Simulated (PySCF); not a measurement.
(Me)3Ti-O-SiH3, C3H12OSiTi (singlet state).
Geometry (PBE0-D3(BJ)/def2-SVP, Å), atoms numbered from 1 in this order:
```
atom  x, y, z in Å
Ti1    0.1246   -0.0280    0.3636
C2     2.0492   -0.7534    0.3620
C3     0.1700    1.8653    1.1655
C4    -0.9962   -1.2175    1.6133
O5    -0.5478    0.0000   -1.2793
Si6   -1.1246    0.0992   -2.8351
H7     2.4607   -0.6727    1.3837
H8     2.6880   -0.1806   -0.3312
H9     2.0499   -1.8142    0.0573
H10    0.4911    1.7926    2.2198
H11    0.8910    2.4923    0.6133
H12   -0.8253    2.3377    1.1221
H13   -2.0037   -0.7871    1.7478
H14   -0.4911   -1.2670    2.5942
H15   -1.0932   -2.2370    1.2033
H16   -0.1022   -0.4277   -3.7871
H17   -2.3744   -0.7073   -2.9621
H18   -1.4224    1.5226   -3.1732
```

Computed, not measured: TDDFT PBE0/def2-SVPD, vertical, gas phase, core orbitals frozen in the response in PySCF.

| state | E (eV) | λ (nm) | ν̃ (cm⁻¹) | f | \|μ\| (D) | main configurations (H = HOMO, L = LUMO) |
| --- | --- | --- | --- | --- | --- | --- |
| S1 | 3.78 | 328.2 | 30470 | 0.0000 | 0.00 | H-1→L/L+1 (≥45%), H→L/L+1 (≥44%) |
| S2 | 3.91 | 316.7 | 31570 | 0.0004 | 0.16 | H→L/L+1 (≥49%), H-1→L/L+1 (≥31%) |
| S3 | 3.92 | 316.6 | 31580 | 0.0004 | 0.17 | H→L/L+1 (≥51%), H-1→L/L+1 (≥30%) |
| S4 | 4.16 | 297.9 | 33570 | 0.0007 | 0.21 | H-1→L/L+1 (≥46%), H→L/L+1 (≥41%) |
| S5 | 4.56 | 271.7 | 36800 | 0.0021 | 0.35 | H-2→L/L+1 (98%) |
| S6 | 4.57 | 271.4 | 36850 | 0.0022 | 0.36 | H-2→L/L+1 (98%) |
| S7 | 5.10 | 243.2 | 41110 | 0.0037 | 0.44 | H→L+2 (91%) |
| S8 | 5.11 | 242.9 | 41180 | 0.0029 | 0.39 | H-1→L+2 (92%) |
| S9 | 5.43 | 228.4 | 43780 | 0.0000 | 0.01 | H→L+4 (50%), H-1→L+5 (46%) |
| S10 | 5.62 | 220.6 | 45330 | 0.0048 | 0.48 | H-2→L+2 (83%) |
| S11 | 5.76 | 215.3 | 46440 | 0.016 | 0.85 | H-1→L+5 (39%), H→L+4 (36%), H-2→L+4 (14%) |
| S12 | 5.76 | 215.2 | 46470 | 0.017 | 0.88 | H-1→L+4 (39%), H→L+5 (36%), H-2→L+5 (13%) |
| S13 | 6.12 | 202.6 | 49350 | 0.0000 | 0.01 | H-3→L/L+1 (≥45%), H-4→L/L+1 (≥39%) |
| S14 | 6.20 | 200.0 | 50010 | 0.0001 | 0.07 | H-4→L/L+1 (≥48%), H-3→L/L+1 (≥25%) |
| S15 | 6.20 | 199.9 | 50020 | 0.0000 | 0.03 | H-4→L/L+1 (≥46%), H-3→L/L+1 (≥27%) |

Triplets (Tamm–Dancoff): T1 3.46 eV, H-1→L/L+1 (≥49%), H→L/L+1 (≥39%); T2 3.50 eV, H→L/L+1 (≥51%), H-1→L/L+1 (≥33%); T3 3.50 eV, H→L/L+1 (≥56%), H-1→L/L+1 (≥30%); T4 3.58 eV, H-1→L/L+1 (≥51%), H→L/L+1 (≥37%).

The lowest singlet lies at 3.78 eV (328 nm, ultraviolet) and is dark (f under 0.0005); its leading configuration is HOMO-1→LUMO/LUMO+1 (≥45%). The strongest level in the table is S11/S12 at 5.76 eV (215 nm, f = 0.032 summed). S2/S3, S5/S6, S7/S8, S11/S12 and S14/S15 lie within about 0.01 eV of each other in each set. For S1 the Löwdin share of titanium is 34% in HOMO-1 and 80% in LUMO. Weighted by f, the mean energy of these states is 5.50 eV. The oscillator strengths of these states sum to 0.050; summed over the whole spectrum of an exact calculation they would give the number of electrons, 74 (Thomas–Reiche–Kuhn). Orbital energies (eV): HOMO-3 -9.02, HOMO-2 -7.94, HOMO-1 -7.63, HOMO -7.62, LUMO -1.43, LUMO+1 -1.43, LUMO+2 -0.53. Orbitals of the list HOMO-3 to LUMO+2 that lie within 0.01 eV of each other are written together with a slash and their weights summed (≥ marks a lower bound); for degenerate orbitals outside that list single weights are arbitrary. The window holds the lowest 15 singlets.

The run took 41 s of wall time (grids of density and orbitals included) on one thread, AMD EPYC 9R45 (x86_64), on a shared host, and the process peaked at 1.1 GiB of memory.
